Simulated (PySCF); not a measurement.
# Magnetisability: `FC(F)C[SiH2][AsH2]`, C2H7AsF2Si

Molfile (atoms numbered from 1):
```
C2H7AsF2Si
     RDKit          3D

 13 12  0  0  0  0  0  0  0  0999 V2000
   -0.5683    1.4964    1.0542 F   0  0  0  0  0  0  0  0  0  0  0  0
   -1.4525    0.8449    0.2308 C   0  0  0  0  0  0  0  0  0  0  0  0
   -2.6403    0.8816    0.8880 F   0  0  0  0  0  0  0  0  0  0  0  0
   -0.9930   -0.5574   -0.0381 C   0  0  0  0  0  0  0  0  0  0  0  0
    0.7602   -0.5584   -0.8189 Si  0  0  0  0  0  4  0  0  0  0  0  0
    2.1702    0.7466    0.4832 As  0  0  0  0  0  3  0  0  0  0  0  0
   -1.5608    1.4592   -0.6752 H   0  0  0  0  0  0  0  0  0  0  0  0
   -0.9893   -1.0980    0.9094 H   0  0  0  0  0  0  0  0  0  0  0  0
   -1.7243   -1.0336   -0.6875 H   0  0  0  0  0  0  0  0  0  0  0  0
    1.0768   -1.9852   -0.9875 H   0  0  0  0  0  0  0  0  0  0  0  0
    0.5864    0.0011   -2.1728 H   0  0  0  0  0  0  0  0  0  0  0  0
    1.9556   -0.1220    1.6819 H   0  0  0  0  0  0  0  0  0  0  0  0
    3.3750   -0.0745    0.1147 H   0  0  0  0  0  0  0  0  0  0  0  0
  1  2  1  0
  2  3  1  0
  2  4  1  0
  4  5  1  0
  5  6  1  0
  2  7  1  0
  4  8  1  0
  4  9  1  0
  5 10  1  0
  5 11  1  0
  6 12  1  0
  6 13  1  0
M  END
```

The calculation used GIAO CAM-B3LYP/6-31G magnetisability, rotational g tensor and spin-rotation constants, non-relativistic, gas phase in PySCF. Geometry: GFN2-xTB.

The calculation is non-relativistic, which matters for the atoms heavier than Zn.

How diamagnetic is it, and how anisotropic?

Isotropic -1471 × 10⁻³⁰ J/T², or -88.6 × 10⁻⁶ cm³/mol; principal values -1530, -1464, -1419 × 10⁻³⁰ J/T², anisotropy 97 × 10⁻³⁰ J/T² (root of half the summed squared differences of the principal values). The susceptibility is in cgs units.

Split it along the inertial axes a, b, c into diamagnetic and paramagnetic parts about the centre of mass, with the quadrupole moment.


```
axis  χ (10⁻⁶ cm³/mol)  diamagnetic (10⁻⁶ cm³/mol)  paramagnetic (10⁻⁶ cm³/mol)  summed x² of all electrons (Å²)  quadrupole Θ (D Å)
   a             -91.8                      -470.5                        378.8                            264.0               -3.17
   b             -87.8                     -1216.8                       1129.0                             88.1               -1.79
   c             -86.1                     -1493.5                       1407.3                             22.8               +4.96
```
Anisotropies 2χaa − χbb − χcc = -9.5 and 2χbb − χaa − χcc = +2.2 × 10⁻⁶ cm³/mol. Θ is traceless in Buckingham's convention.

And the rotational g tensor?


```csv
axis,rotational constant (GHz),g,nuclear part,electronic part
a,3.3201,-0.0137,0.5770,-0.5908
b,0.9545,-0.0061,0.5002,-0.5063
c,0.7724,-0.0070,0.5037,-0.5107
```
Asymmetric top; isotopes 75As, 12C, 19F, 1H, 28Si; no vibrational averaging.

Cost: the PySCF run behind this (13 atoms in its input) needed 14 s (wall time) on one thread of Intel Xeon 6975P-C, with a peak memory of 0.7 GiB. The host was shared with other jobs, which can slow a run.
